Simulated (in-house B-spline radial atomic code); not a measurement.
# Ionising Cf V (Cf4+) with different functionals

Computed with a B-spline radial code for spherical atoms: four-component Dirac-Coulomb Hamiltonian, Fermi nucleus of rms radius 5.84348 fm, spin-restricted, spherical fractional occupations for the functionals, and exact exchange of hybrids averaged over the configuration. The ionisation energy is the difference of two self-consistent energies, [Rn] 5f8 → [Rn] 5f7, without Breit or QED terms; ε is the level of the shell that loses the electron (mean over j). The electron is taken from both j subshells in proportion to 2j + 1, so the result is a j average, not the step between ground levels.

```tsv
method	rung	ΔSCF (eV)	-ε(5f) (eV)
B3LYP	global hybrid	?	?
B97-1	global hybrid	56.75	50.52
LC-wPBE	range-separated hybrid	?	?
wB97X	range-separated hybrid	56.56	53.34
```

**Question.** What does LC-wPBE give?

**Answer.** ΔSCF 56.79 eV, and -ε(5f) = 53.60 eV.

**Question.** What does B3LYP give?

**Answer.** ΔSCF 56.76 eV, and -ε(5f) = 50.43 eV.

**Question.** Among the functionals, which spreads more, the ΔSCF values or the orbital energies?

**Answer.** The orbital energies: ΔSCF values span about 0.23 eV and the orbital energies 3.17 eV; here energy differences depend much less on the functional than eigenvalues do.

**Question.** How do they compare with the NIST value?

**Answer.** NIST lists 52 eV ± 1.9 (tabulated theory, ground level to ground level). Errors run from +4.66 to +4.89 eV. The correlated functionals all miss on the same side by more than they spread, so the cause is common to them (Breit-QED terms, spin polarisation, the choice among j levels, multiplet and fine-structure energies, or a listed next ion that isn't the cheapest removal here) and closeness doesn't rank the functionals.

Time and hardware: 4 timed runs behind this took 2.2 to 10 s of wall time each, on one thread (processor not recorded).
